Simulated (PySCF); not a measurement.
B(Cl)(Me)2(OH2) (C2H8BClO), SMILES ClB(C)C.O (of its parts, which are bonded in the computed structure), neutral, multiplicity 1. Atoms are numbered in the order given.

```xyz
13

B     -0.0982     0.2536     0.2751
Cl     0.9794    -0.5115    -1.0546
C      0.4870     0.0646     1.7402
H      0.8030    -0.9689     1.9621
H     -0.2295     0.3835     2.5150
H      1.3854     0.6926     1.8509
C     -0.7152     1.6548    -0.1490
H     -1.4614     2.0139     0.5787
H     -1.1790     1.6506    -1.1499
H      0.0907     2.4052    -0.1848
O     -1.4294    -0.8179     0.2212
H     -1.0519    -1.6989     0.3720
H     -1.7111    -0.8228    -0.7074
```

Geometry optimised at PBE0-D3(BJ)/def2-SVP. The structure was generated by enumeration; whether it is a known compound was not checked.

Method: PBE/pcSseg-1 in PySCF.

GIAO shieldings, no solvent; atoms alike by connectivity are averaged. δ = σ(ref) − σ: ¹¹B against BF3 (σ = 83.9 ppm); ³⁵Cl against HCl (σ = 936.5 ppm); ¹³C against TMS (σ = 182.0 ppm); ¹H against TMS (σ = 31.49 ppm); ¹⁷O against H2O (σ = 334.3 ppm), references at their B3LYP-D3(BJ)/def2-TZVP geometries, non-relativistic (without spin–orbit terms, shifts of atoms bonded to Cl or Br come out too high).

```tsv
atoms	nucleus	count	δ (ppm)
B1	¹¹B	1	___
Cl2	³⁵Cl	1	106.3
C3, C7	¹³C	2	___
H12, H13	¹H	2	2.94
H4, H5, H6, H8, H9, H10	¹H	6	0.52
O11	¹⁷O	1	___
```

**Question.** Fill in the missing entries. (Estimate from the structure and the level; the computed values follow.)

**Answer.** 
- C3, C7, δ (ppm): 11.3
- B1, δ (ppm): 7.2
- O11, δ (ppm): 120.3
